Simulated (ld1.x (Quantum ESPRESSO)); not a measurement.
An odd input for ld1.x (Quantum ESPRESSO) 7.5 (Cr (Z = 24))

Command:

```bash
ld1.x < Cr.in > Cr.out
```

Input:

```
&input
   title='Cr', zed=24., rel=1, dft='PBESOL', iswitch=3,
   config='[Ar] 3d5.5 4s0.5 4p0',
   nld=3, rlderiv=2.05, eminld=-7.0, emaxld=5.0, deld=0.02
 /
 &inputp
   pseudotype=3, zval=7.5, lpaw=.true., tm=.true., lloc=-1, rcloc=1.25,
   nlcc=.true., new_core_ps=.true., rcore=1.10,
   which_augfun='BESSEL', rmatch_augfun=1.15,
   file_pseudopw='Cr.UPF', file_wfcaegen='ae.wfc', file_wfcncgen='nc.wfc', file_beta='beta', file_chi='chi', file_wfcusgen='us.wfc'
 /
6
3S  1  0   2.00   0.00  1.20  1.40  0.0
4S  2  0   0.50   0.00  1.20  1.40  0.0
3P  2  1   6.00   0.00  1.40  1.55  0.0
4P  3  1   0.00   0.00  1.40  1.55  0.0
3D  3  2   5.50   0.00  1.50  1.90  0.0
3D  3  2   0.00   1.35  1.50  1.90  0.0
 &test
   configts(1)='3s2 3p6 3d5.5 4s0.5 4p0'
 /
```

This is an input that runs to its end, with one change: valence charge typed as zval=7.5. The unchanged file is no sound one. The ghost test of this file was not conclusive. Its overlap operator is not positive definite in a basis up to 400 Ry (lowest eigenvalue p -12.98), so the file is unfit for use: the generalised eigenproblem breaks down once the basis is large enough, and its test numbers describe a broken file.

Q: How does the run end?

A: The program refuses the input: "ld1_readin: supplied (  7.50) and calculated ( 14.00) valence charge do not match".

```
Program LD1 v.7.5

 %%%%%%%%%%%%%%%%%%%%%%%%%%%%%%%%%%%%%%%%%%%%%%%%%%%%%%%%%%%%%%%%%%%%%%%%%%%%%%
     Error in routine ld1_readin (1):
     supplied (  7.50) and calculated ( 14.00) valence charge do not match
 %%%%%%%%%%%%%%%%%%%%%%%%%%%%%%%%%%%%%%%%%%%%%%%%%%%%%%%%%%%%%%%%%%%%%%%%%%%%%%

     stopping ...
```
